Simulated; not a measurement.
Results of a calculation; reference values are marked as such.
Ca2+, 18 electrons, occupied as [Ar]. Level of theory: non-relativistic Kohn-Sham, exchange-only PBE, spin-polarised, spherical densities, point nucleus (a radial shooting solver on a logarithmic mesh with Libxc functionals).

Normalised radial functions P(r) = r R(r), r in bohr:

```
   r/bohr * 2s, o 3s, + 3p (the largest magnitude, 1.72, reaches the edge; | marks zero, & curves that meet)
 0.003556                             +o *
 0.004521                             +o *
 0.005747                             +o  *
 0.007247                             + o  *
 0.009213                             + o   *
  0.01162                             +  o   *
  0.01477                             +  o     *
  0.01863                             +   o     *
  0.02368                             |+  o      *
   0.0301                             |+  o       *
  0.03796                             |+   o       *
  0.04826                             | + o        *
  0.06086                             |  +o      *
  0.07737                             | o +  *
  0.09836                             o *  +
    0.124                        *  o |     +
   0.1577                *       o    |      +
   0.1989        *             o      |       +
   0.2528   *                 o       |      +
   0.3214  *                   o      |    +
   0.4053     *                    o  |+
   0.5152            *            +   |   o
   0.6498                   *+        |         o
    0.826               +        *    |              o
    1.042              +            * |               o
    1.324               +             *             o
    1.684                   +         *        o
    2.123                       +     *    o
    2.699                          +  * o
    3.404                            +*o
    4.327                             &
```

2s: eigenvalue -424.73 eV, 1 radial node at r = 0.105 bohr, <r> = 0.367 bohr, 90 % of the charge inside 0.571 bohr. 3s: eigenvalue -60.481 eV, 2 radial nodes at r = 0.102, 0.454 bohr, <r> = 1.16 bohr, 90 % of the charge inside 1.74 bohr. 3p: eigenvalue -41.831 eV, 1 radial node at r = 0.421 bohr, <r> = 1.26 bohr, 90 % of the charge inside 1.95 bohr.

The run behind this took 0.18 s of wall time on one thread (processor not recorded).
